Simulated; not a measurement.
The gradient vanishes at this geometry of C3H4Si.

```xyz
8

C     -1.7860    -0.0203     0.2248
Si     1.8059    -1.1752    -0.4437
C      0.7908     0.3774    -0.0877
C     -0.5096     0.2174     0.0755
H     -2.4692     0.0077    -0.6267
H     -2.2081    -0.2435     1.2069
H      3.1430    -0.4051    -0.5268
H      1.2141     1.3854    -0.0095
```
Charge 0, spin multiplicity 1.

**Question.** A frequency calculation with PBE/def2-TZVP, restricted as run follows. What does it show?

**Answer.** Minimum. Harmonic wavenumbers (cm⁻¹): 133, 142, 389, 408, 452, 663, 769, 813, 856, 943, 1043, 1175, 1376, 1934, 1939, 3054, 3071, 3145. Another start of this set ends 3.11 kcal/mol lower at this level (C#C[SiH]=C; Cs).
